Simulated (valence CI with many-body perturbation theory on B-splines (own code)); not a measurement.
## Fl XCIX: key properties

Calculated by valence CI with perturbative core correlation (CI+MBPT): six valence electrons over a frozen Dirac-Fock core [Ne], radial functions for each j: 9 s, 9 p, 8 d, 6 f, 3 g, 1 h, with the one-electron correlation potential Σ1, the two-electron term Σ2, the three-electron term Σ3, Breit, model QED; selected CI, second order for the rest, scaled by the run's own slope (own B-spline code, finite nucleus).

No measured spectrum was set against this ion. As an estimate, large intervals hold to a few tenths of a per cent, small ones and those within an open d or f shell to about a per cent. Among the levels kept, up to 1800 cm⁻¹ of a level comes from second order outside the variational space, and about a tenth of that is noise between levels of different J, which matters for small intervals. The start configuration was taken from a lighter ion of the sequence.

Levels are named by their leading jj configuration (3d3/2^4 stands for four electrons in 3d with j = 3/2), which in mixed levels can hold well under half, so a name can repeat and another be missing.

Rates and lifetimes use the calculated energies. Strong lines usually hold to 10 to 20 %, long lifetimes can be off by a factor of two.

**Question.** What is the ground level?

**Answer.** (3s^2 3p1/2^2 3p3/2^2) J=2, composition 67 % 3s²3p⁴ ³P + 33 % 3s²3p⁴ ¹D, g = 1.300.

**Question.** How well does LS coupling describe the low levels?

**Answer.** Among the lowest 20 levels the leading LS term, summed over configurations, holds 45 % on average. For single configurations the figures are 45 % in LS and 100 % in jj coupling. Terms mix most in the J = 2 level at 11846 × 10³ cm⁻¹, where the leading one holds 23 %.

**Question.** Among levels below 33921 × 10³ cm⁻¹, which E1 lines absorb most strongly from the ground level?

**Answer.** to (3s^2 3p1/2 3p3/2^2 3d3/2) J=2 at 0.3288 nm, f = 0.512; to (3s^2 3p1/2 3p3/2^2 3d3/2) J=3 at 0.3304 nm, f = 0.446; to (3s^2 3p1/2 3p3/2^2 3d3/2) J=1 at 0.3276 nm, f = 0.225.

**Question.** Name the longest-lived excited levels whose lifetime is computed, and their main decay.

**Answer.** (3s^2 3p1/2^2 3p3/2 3d3/2) J=0 at 3497.9 × 10³ cm⁻¹ lives 42.4 ms, mostly by M1 to (3s^2 3p1/2^2 3p3/2 3d3/2) J=1; (3s^2 3p1/2^2 3p3/2^2) J=0 at 284.06 × 10³ cm⁻¹ lives 29.4 ms, mostly by E2 to (3s^2 3p1/2^2 3p3/2^2) J=2; (3s^2 3p1/2^2 3p3/2 3d5/2) J=4 at 8099.9 × 10³ cm⁻¹ lives 948 ps, mostly by M1 to (3s^2 3p1/2^2 3p3/2 3d3/2) J=3.

**Question.** What is the ionisation energy?

**Answer.** 16589 eV.

**Question.** Where does the other parity begin?

**Answer.** At (3s^2 3p1/2^2 3p3/2 3d3/2) J=2, 3356.4 × 10³ cm⁻¹.

**Question.** What are the static dipole polarisabilities of the lowest levels?

**Answer.** (3s^2 3p1/2^2 3p3/2^2) J=2 0.000328; (3s^2 3p1/2^2 3p3/2^2) J=0 0.000327 bohr³, of which the core gives 5.73e-06.

Run time: the calculation behind this took 6.6 min of wall time on one thread of Intel Xeon at 2.3 GHz. The host was shared with other jobs, which can slow a run.
